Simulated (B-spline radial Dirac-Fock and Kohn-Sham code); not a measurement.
# Compton profile of Lr⁹⁸⁺

System: Lr⁹⁸⁺ in the configuration [He] 2s2 2p1.

Calculated with an atomic code on a B-spline grid, using the impulse approximation on Dirac-Fock orbitals of the configuration average with a finite nucleus. pz is in atomic units of momentum; subshell profiles are per electron, for a selection of subshells; open shells are spread over both j values by their weights.

| pz | J total | J 1s1/2 | J 2p1/2 | J 2p3/2 |
| --- | --- | --- | --- | --- |
| 0 | 0.06696 | 0.00610 | 0.0101 | 0.0127 |
| 1.7 | 0.06671 | 0.00610 | 0.0101 | 0.0127 |
| 2.5 | 0.06642 | 0.00609 | 0.0101 | 0.0127 |
| 3.5 | 0.06591 | 0.00609 | 0.0101 | 0.0127 |
| 5.1 | 0.06476 | 0.00607 | 0.0101 | 0.0127 |
| 7.2 | 0.06267 | 0.00604 | 0.0101 | 0.0126 |
| 10 | 0.05903 | 0.00598 | 0.0101 | 0.0125 |
| 15 | 0.05089 | 0.00584 | 0.00985 | 0.0121 |
| 21 | 0.04032 | 0.00561 | 0.00928 | 0.0109 |
| 30 | 0.02693 | 0.00516 | 0.00778 | 0.00818 |
| 43 | 0.01576 | 0.00439 | 0.00516 | 0.00438 |
| 62 | 0.009321 | 0.00325 | 0.00237 | 0.00144 |
| 88 | 0.005492 | 0.00203 | 0.000793 | 0.000312 |

J(0) = 0.06696. The 2s1/2 subshell gives the largest part, 64 %.

Mean momentum ⟨p⟩ by subshell (a.u.): 1s1/2 142, 2s1/2 52.0, 2p1/2 66.3, 2p3/2 49.4.
